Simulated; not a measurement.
Program: an electronic-structure code. Geometries: PBE0-D4/def2-TZVP. ΔE: electronic, gas phase. CCSD(T)/CBS is the MP2 limit (def2-TZVPP, def2-QZVPP) plus CCSD(T) − MP2 in def2-TZVPP, frozen cores. This one scheme is used for every species. Functionals use def2-TZVPP. def2 core potentials past Kr. For Sn outer-core shells are correlated without core-valence functions, which leaves a few kJ/mol of doubt a bond. One conformer a species, not always the lowest.

Reaction (ligand exchange at the Sn–S bond): `C[S][Sn][S]C` + H–F → `C[S][Sn][F]` + CH₃SH

| level | ΔE (kJ/mol) |
| --- | --- |
| r2SCAN-D4 | -28.6 |
| B97M-V | -38.2 |
| PBE0-D4 | -16.9 |
| r2SCAN0-D4 | -22.6 |
| PBE-QIDH | -18.2 |
| CCSD/def2-SVP | -36.2 |
| MP2/def2-TZVPP | -9.6 |
| SCS-MP2/def2-TZVPP | -22.3 |

**Question.** What does CCSD(T)/CBS give? (An estimate is asked.)

**Answer.** The program gave: -18.0 kJ/mol. The listed levels differ from it by -10.6, -20.2, 1.1, -4.6, -0.2, -18.2, 8.4, -4.3 kJ/mol.

**Question.** What do rigid-rotor, harmonic-oscillator terms from PBE0-D4/def2-TZVP frequencies (298.15 K, 1 bar) make of the CCSD(T)/CBS value? (An estimate is asked.)

**Answer.** Computed: ΔZPE = -2.0 kJ/mol, ΔH = -23.2 kJ/mol, ΔS = 31 J/(mol·K), ΔG = -32.4 kJ/mol.

Largest T1 diagnostic among the species: 0.016.

From BLYP to BHLYP (50 % exact exchange), in def2-TZVPP and without D4, ΔE moves by +7.9 kJ/mol. Leaving LDA and LC-ωPBE aside and taking each functional with its dispersion term where it has one, the values, not all of them listed here, spread over 22.7 kJ/mol, from CAM-B3LYP-D4 to HSE06-D4. LDA lies +14.5 kJ/mol from PBE without D4.

CCSD(T)/CBS has its own doubt, a few kJ/mol and more with outer-core shells, so smaller differences from it don't rank the levels.

Wall times of runs on species here (2 to 11 atoms): PBE0-D4/def2-TZVPP single point (4 runs), 0.15 to 8.5 s each on 2 to 4 threads, plus one NVIDIA H100 GPU for one of the runs; PBE0-D4/def2-TZVP vibrational analysis (4 runs), 1.2 s to 2.8 min each on 2 to 4 threads, plus one NVIDIA H100 GPU for one of the runs. They ran on AMD EPYC 7R13 or Intel Xeon 6975P-C (where recorded). Some hosts and some GPUs were shared with other jobs. The program was a development build.
